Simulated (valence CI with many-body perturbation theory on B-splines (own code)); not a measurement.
Forbidden lines of Lr96+

Calculated by valence CI with perturbative core correlation (CI+MBPT): five valence electrons over a frozen Dirac-Fock core [He], a basis of 9 s, 9 p, 8 d, 6 f, 3 g, 1 h functions for each j, with the one-electron correlation potential Σ1, the two-electron term Σ2, the three-electron term Σ3, Breit, model QED; selected CI, second order for the rest (own B-spline code, finite nucleus).

No measured spectrum was set against this ion. As an estimate, large intervals hold to a few tenths of a per cent, small ones and those within an open d or f shell to about a per cent. Among the levels kept, up to 1500 cm⁻¹ of a level comes from second order outside the variational space, and about a tenth of that is noise between levels of different J, which matters for small intervals.

Lines 51 to 76 of 76 in falling wavelength, among levels below 217200 × 10³ cm⁻¹, chosen from the decays that carry over 1 % of a level's rate. Wavelengths and rates use the calculated energies. Electric multipoles are in the length gauge, E1 and E2 with the static RPA response of the core. Weak lines are less certain than strong ones. Lines between different terms over intervals too small for the method are left out, as are lines whose strength nearly cancels. The highest levels of a list are the least certain.

Levels are named by their leading jj configuration (3d3/2^4 stands for four electrons in 3d with j = 3/2), which in mixed levels can hold well under half, so a name can repeat and another be missing. Letters in brackets count levels of one name in rising energy.

| λ vac (nm) | Upper | Lower | Type | A (s⁻¹) | Branch % |
| --- | --- | --- | --- | --- | --- |
| 0.06572 | (2s^2 2p1/2 2p3/2 3p3/2) J=3/2 [a] | (2s^2 2p1/2 2p3/2^2) J=3/2 | E2 | 2.51e+12 | 3.5 |
| 0.06572 | (2s^2 2p1/2 2p3/2 3p3/2) J=7/2 | (2s^2 2p1/2 2p3/2^2) J=3/2 | E2 | 8.56e+11 | 1.1 |
| 0.06546 | (2s^2 2p1/2 2p3/2 3p3/2) J=1/2 [b] | (2s^2 2p1/2 2p3/2^2) J=5/2 | E2 | 1.38e+13 | 15.6 |
| 0.06540 | (2s^2 2p1/2 2p3/2 3p3/2) J=1/2 [b] | (2s^2 2p1/2 2p3/2^2) J=3/2 | E2 | 7.54e+12 | 8.5 |
| 0.06375 | (2s^2 2p1/2 2p3/2 3d5/2) J=9/2 | (2s^2 2p1/2 2p3/2^2) J=5/2 | M2 | 1.16e+12 | 45.9 |
| 0.06375 | (2s^2 2p1/2 2p3/2 3d5/2) J=9/2 | (2s^2 2p1/2 2p3/2^2) J=5/2 | E3 | 7.76e+10 | 3.1 |
| 0.04866 | (2s^2 2p1/2^2 4p3/2) J=3/2 | (2s^2 2p1/2^2 2p3/2) J=3/2 | E2 | 4.32e+12 | 2.4 |
| 0.04799 | (2s^2 2p1/2^2 4f7/2) J=7/2 | (2s^2 2p1/2^2 2p3/2) J=3/2 | E2 | 5.03e+13 | 4.0 |
| 0.04790 | (2s^2 2p1/2 2p3/2 3p3/2) J=5/2 [a] | (2s^2 2p1/2^2 2p3/2) J=3/2 | E2 | 2.06e+12 | 3.1 |
| 0.04790 | (2s^2 2p1/2 2p3/2 3p3/2) J=5/2 [a] | (2s^2 2p1/2^2 2p3/2) J=3/2 | M1 | 1.29e+12 | 1.9 |
| 0.04789 | (2s^2 2p1/2 2p3/2 3p3/2) J=1/2 [a] | (2s^2 2p1/2^2 2p3/2) J=3/2 | E2 | 4.77e+12 | 6.9 |
| 0.04789 | (2s^2 2p1/2 2p3/2 3p3/2) J=1/2 [a] | (2s^2 2p1/2^2 2p3/2) J=3/2 | M1 | 8.66e+11 | 1.3 |
| 0.04788 | (2s^2 2p1/2 2p3/2 3p3/2) J=3/2 [a] | (2s^2 2p1/2^2 2p3/2) J=3/2 | E2 | 9.29e+12 | 13.0 |
| 0.04788 | (2s^2 2p1/2 2p3/2 3p3/2) J=7/2 | (2s^2 2p1/2^2 2p3/2) J=3/2 | E2 | 7.97e+12 | 10.7 |
| 0.04780 | (2s^2 2p1/2 2p3/2 3p3/2) J=3/2 [b] | (2s^2 2p1/2^2 2p3/2) J=3/2 | E2 | 1.44e+12 | 2.2 |
| 0.04780 | (2s^2 2p1/2 2p3/2 3p3/2) J=3/2 [b] | (2s^2 2p1/2^2 2p3/2) J=3/2 | M1 | 1.35e+12 | 2.1 |
| 0.04779 | (2s^2 2p1/2 2p3/2 3p3/2) J=5/2 [b] | (2s^2 2p1/2^2 2p3/2) J=3/2 | E2 | 9.00e+12 | 12.7 |
| 0.04771 | (2s^2 2p1/2 2p3/2 3p3/2) J=1/2 [b] | (2s^2 2p1/2^2 2p3/2) J=3/2 | E2 | 5.95e+12 | 6.7 |
| 0.04693 | (2s 2p1/2^2 2p3/2 3p3/2) J=7/2 | (2s^2 2p1/2^2 2p3/2) J=3/2 | M2 | 8.60e+11 | 1.4 |
| 0.04680 | (2s^2 2p1/2 2p3/2 3d5/2) J=9/2 | (2s^2 2p1/2^2 2p3/2) J=3/2 | E3 | 2.94e+11 | 11.7 |
| 0.04665 | (2s 2p1/2^2 2p3/2 3d3/2) J=5/2 [a] | (2s^2 2p1/2^2 2p3/2) J=3/2 | E2 | 4.45e+13 | 6.0 |
| 0.04663 | (2s 2p1/2^2 2p3/2 3d3/2) J=7/2 | (2s^2 2p1/2^2 2p3/2) J=3/2 | E2 | 7.60e+13 | 20.6 |
| 0.04663 | (2s 2p1/2^2 2p3/2 3d3/2) J=3/2 [a] | (2s^2 2p1/2^2 2p3/2) J=3/2 | E2 | 1.57e+13 | 1.1 |
| 0.04639 | (2s 2p1/2^2 2p3/2 3d3/2) J=3/2 [b] | (2s^2 2p1/2^2 2p3/2) J=3/2 | E2 | 5.69e+13 | 3.9 |
| 0.04639 | (2s 2p1/2^2 2p3/2 3d3/2) J=5/2 [b] | (2s^2 2p1/2^2 2p3/2) J=3/2 | E2 | 3.83e+13 | 4.2 |
| 0.04636 | (2s 2p1/2^2 2p3/2 3d3/2) J=1/2 [b] | (2s^2 2p1/2^2 2p3/2) J=3/2 | E2 | 7.58e+13 | 4.8 |

The calculation behind this took 3.7 min on one thread of Intel Xeon Platinum 8259CL (Skylake/Cascade Lake). The host was shared with other jobs.
